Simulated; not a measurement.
CH5BOSSi, SMILES `OC1BS[SiH2]1`. Total charge 0; spin multiplicity 1.

Cartesian coordinates in Å:
```
O 1.706 0.804 -0.133
C 0.649 -0.119 -0.109
B -0.249 -0.241 -1.394
S -1.898 -0.752 -0.842
Si -0.947 0.043 0.917
H 2.210 0.727 0.681
H 0.988 -1.157 0.070
H 0.029 -0.006 -2.528
H -1.134 -0.747 2.166
H -1.354 1.447 1.172
```

Task: What are the harmonic wavenumbers in cm⁻¹ at PBE0-D4/def2-TZVP (finite differences of forces, unscaled)? (An estimate is asked.)

Result: Computed: 139, 270, 275, 329, 402, 497, 547, 597, 635, 730, 794, 799, 898, 966, 996, 1022, 1178, 1215, 1382, 2199, 2240, 2662, 2952, 3865.

Task: Is this a minimum?

Result: Yes, all 24 modes are real.

Task: Give the ideal-gas thermochemistry at 298.15 K and 1 bar (rigid rotor, harmonic oscillator; point group C1, symmetry number 1).

Result: Zero-point energy 165.0 kJ/mol; H(298) − E = 184.0 kJ/mol; entropy 327.4 J/(mol·K), of which translation 166.8, rotation 112.5, vibration 48.1; G(298) − E = 86.4 kJ/mol.

Task: And at 400, 500, 600, 800 and 1000 K?

Result: 
```json
{"T (K)": "400", "H − E (kJ/mol)": "195.9", "S (J/mol/K)": "361.6", "G − E (kJ/mol)": "51.3"}
{"T (K)": "500", "H − E (kJ/mol)": "209.6", "S (J/mol/K)": "392.0", "G − E (kJ/mol)": "13.6"}
{"T (K)": "600", "H − E (kJ/mol)": "224.7", "S (J/mol/K)": "419.6", "G − E (kJ/mol)": "-27.0"}
{"T (K)": "800", "H − E (kJ/mol)": "258.3", "S (J/mol/K)": "467.7", "G − E (kJ/mol)": "-115.9"}
{"T (K)": "1000", "H − E (kJ/mol)": "294.9", "S (J/mol/K)": "508.5", "G − E (kJ/mol)": "-213.6"}
```

Wall-clock times of runs on this molecule (10 atoms): PBE0-D4/def2-TZVP relaxation, 26 s; PBE0-D4/def2-TZVP vibrational analysis, 2.3 min. They ran on 4 threads of Arm Neoverse V2. The hosts were shared with other jobs. The program was a development build.
